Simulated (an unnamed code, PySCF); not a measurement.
Pulling on the Si2–H6 bond in H6SiSn (SMILES [SiH3][SnH3]) (multiplicity 1 held, fragments rigid). Energies count from the point at 1.482 Å.
Geometry at that point (charge 0, multiplicity 1):
```xyz
8

Sn    -0.61783     0.06128    -0.01104
Si     1.94433    -0.19286     0.03475
H     -1.31527    -0.97677    -1.18186
H     -1.06686     1.66907    -0.39603
H     -1.29898    -0.32715     1.51210
H      2.31126    -1.58930     0.36927
H      2.52737     0.71261     1.05295
H      2.51320     0.14743    -1.29082
```

```
level                                     energy at R = 4.743 Å (kJ/mol)
----------------------------------------  ------------------------------
R-HF/3-21G                                                         717.8
U-HF/LANL2DZ                                                       286.1
R-PBE/def2-TZVPP                                                   483.5
U-PBE/def2-TZVPP                                                   368.0
U-r2SCAN/def2-TZVPP                                                371.3
R-B3LYP/LANL2DZ                                                    545.2
U-B3LYP/LANL2DZ                                                    376.4
R-wB97X-V/def2-TZVPP                                               649.1
R-MP2/def2-TZVPP                                                   525.3
R-SCS-MP2/def2-TZVPP                                               495.6
R-CCSD(T)/def2-TZVPP                                               331.7
SC-NEVPT2 on CASSCF(2,2)/def2-TZVPP                                369.6
FIC-NEVPT4(SD) on CASSCF(2,2)/def2-TZVPP                           381.9
FIC-MRCISD+Q on CASSCF(2,2)/def2-TZVPP                             384.7
```

The rows run from 286.1 (U-HF/LANL2DZ) to 717.8 kJ/mol (R-HF/3-21G). Restricted coupled cluster breaks down at so long a bond, where CCSD(T) curves tend to turn over: the R-CCSD(T) value of 331.7 kJ/mol, below the three rows built on CASSCF (369.6 to 384.7), is a failure of the method and not the bond's true energy.

Restricted levels (R-, RO-) in cc, def2 and unpolarised 6-31G sets keep to the state of the molecule at rest. U- levels take the lowest unrestricted solution at each point, which mixes spins at long bonds. Active spaces are followed from a long bond inwards. Curves can end on different states.

Correlated levels freeze the cores. Filled d and f shells under p-block atoms count as core. Rows in 3-21G, LANL2DZ carry no dispersion term and start afresh at each structure; the Pople sets are all-electron and without relativity. LANL2DZ brings its own core potentials from Na on.

Doubts at one or more of the structures used: a restricted determinant that unrestricted orbitals would lower (R-HF/3-21G, R-PBE/def2-TZVPP, R-B3LYP/LANL2DZ, R-wB97X-V/def2-TZVPP, R-MP2/def2-TZVPP, R-SCS-MP2/def2-TZVPP, R-CCSD(T)/def2-TZVPP); a spin-contaminated determinant (U-HF/LANL2DZ, U-PBE/def2-TZVPP, U-r2SCAN/def2-TZVPP, U-B3LYP/LANL2DZ); other coupled-cluster roots lie near (R-CCSD(T)/def2-TZVPP); T1 above 0.05 (R-CCSD(T)/def2-TZVPP).

Run with the unnamed code (Gaussian basis) for Hartree–Fock, density functionals and correlated methods; PySCF for 3-21G rows, LANL2DZ rows. Each number belongs to the level named beside it. In def2 rows elements past Kr take small-core potentials, without spin–orbit coupling.

The unnamed code is a quantum-chemistry and plane-wave program.
